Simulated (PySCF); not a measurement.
## Electronic absorption of C8H12

C8H12.
Numbering: `[CH3:1][C:2]1=[CH:3][C@@H:4]2[CH2:5][CH2:6][C@H:7]1[CH2:8]2` (hydrogens: H9, H10, H11 on C1; H12 on C3; H13 on C4; H14, H15 on C5; H16, H17 on C6; H18 on C7; H19, H20 on C8)

The calculation used PySCF 2.14.0, density-fitted response routines, TDDFT B3LYP/def2-SVPD, vertical, gas phase, core orbitals frozen in the response. Isolated species at its PBE0-D3(BJ)/def2-SVP geometry, gas phase.

```csv
state,λ (nm),E (eV),f,|μ| (D),"main configurations (H = HOMO, L = LUMO)"
S1,210.4,5.89,0.0086,0.62,H→L+1 (97%)
S2,197.6,6.27,0.141,2.43,H→L (87%)
S3,192.0,6.46,0.014,0.75,H→L+2 (94%)
S4,182.1,6.81,0.0088,0.58,H→L+3 (93%)
S5,177.2,7.00,0.0088,0.57,H→L+4 (92%)
S6,169.4,7.32,0.024,0.94,"H→L+5 (82%), H→L+6 (10%)"
S7,168.0,7.38,0.014,0.70,H-1→L (90%)
S8,166.1,7.47,0.0030,0.32,"H→L+6 (37%), H→L+8 (26%), H→L+7 (23%)"
S9,164.9,7.52,0.022,0.88,"H→L+8 (67%), H→L+6 (24%)"
S10,164.3,7.54,0.011,0.62,"H→L+7 (68%), H→L+6 (26%)"
```

Triplets (Tamm–Dancoff): T1 4.08 eV, H→L (92%); T2 5.83 eV, H→L+1 (97%); T3 6.40 eV, H→L+2 (98%); T4 6.74 eV, H→L+3 (89%).

The lowest singlet comes at 210 nm (569 kJ/mol) in the ultraviolet; it is weak; its leading configuration is HOMO→LUMO+1 (97%). The strongest level in the table is S2 at 6.27 eV (198 nm, f = 0.141). Löwdin shares by element: HOMO carbon 74% or more (atoms not listed hold the other 26%); LUMO carbon 61% or more, hydrogen 7% or more (atoms not listed hold the other 32%). Of the 10 states listed, 6 reach f = 0.01 and none stays under 0.0005. Weighted by f, the mean energy of these states is 6.65 eV. The oscillator strengths of these states sum to 0.255; summed over the whole spectrum of an exact calculation they would give the number of electrons, 60 (Thomas–Reiche–Kuhn). The vertical ionisation energy (ΔSCF) is 8.39 eV, 0.85 eV above S10. Only the lowest 10 singlets were computed, as vertical energies without vibronic structure.

Time: 2.6 min wall. Hardware: one thread, Arm Neoverse V1 (shared host).
